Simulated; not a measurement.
CH5NOSeSi, SMILES `N[SiH2]C(O)=[Se]` at its PBE0-D4/def2-TZVP geometry, where that method's forces vanish. Charge 0, multiplicity 1.

| atom | x (Å) | y (Å) | z (Å) |
| --- | --- | --- | --- |
| N1 | -1.2361 | -1.1497 | 0.6521 |
| Si2 | -0.0740 | -0.6876 | -0.5007 |
| C3 | 0.6518 | 0.9743 | 0.0694 |
| O4 | 1.8315 | 1.2641 | -0.4567 |
| Se5 | -0.2288 | 2.0835 | 1.1416 |
| H6 | -1.8261 | -0.4473 | 1.0701 |
| H7 | -1.6559 | -2.0636 | 0.6487 |
| H8 | 0.9935 | -1.7162 | -0.5814 |
| H9 | -0.5498 | -0.4093 | -1.8872 |
| H10 | 2.0938 | 2.1519 | -0.1558 |

Task: For each bond, give half the difference of the two atoms' forces along it (eV/Å; positive pushes the atoms apart) under PBE-D4, r2SCAN-D4, B3LYP-D4, ωB97M-V in def2-TZVPP. (Estimate.)

Result: the program gave:
```
  bond  length (Å)  PBE-D4  r2SCAN-D4  B3LYP-D4  ωB97M-V
N1–Si2       1.701    0.11       0.01      0.14     0.12
 N1–H6       1.008    0.20       0.02     -0.02    -0.04
 N1–H7       1.006    0.17       0.01     -0.02    -0.02
Si2–C3       1.901   -0.27      -0.17     -0.13     0.05
Si2–H8       1.485    0.07      -0.02     -0.13    -0.17
Si2–H9       1.492    0.05       0.00     -0.11    -0.18
 C3–O4       1.324    0.51       0.35      0.28     0.25
C3–Se5       1.776    0.32       0.13      0.23    -0.17
O4–H10       0.973    0.42       0.02     -0.05    -0.14
```

B3LYP here is the variant with VWN-RPA as its local correlation; programs differ in this.

Wall times of runs on this molecule (10 atoms): PBE-D4/def2-TZVPP single point, 2.8 s; PBE0-D4/def2-TZVPP single point, 3.9 s; r2SCAN-D4/def2-TZVPP single point, 6 s; B97M-V/def2-TZVPP single point, 11 s; PBE0-D4/def2-TZVP relaxation, 81 s; PBE0-D4/def2-TZVP vibrational analysis, 3 min. They ran on 4 threads of Arm Neoverse V1. The hosts were shared with other jobs. The program was a development build.
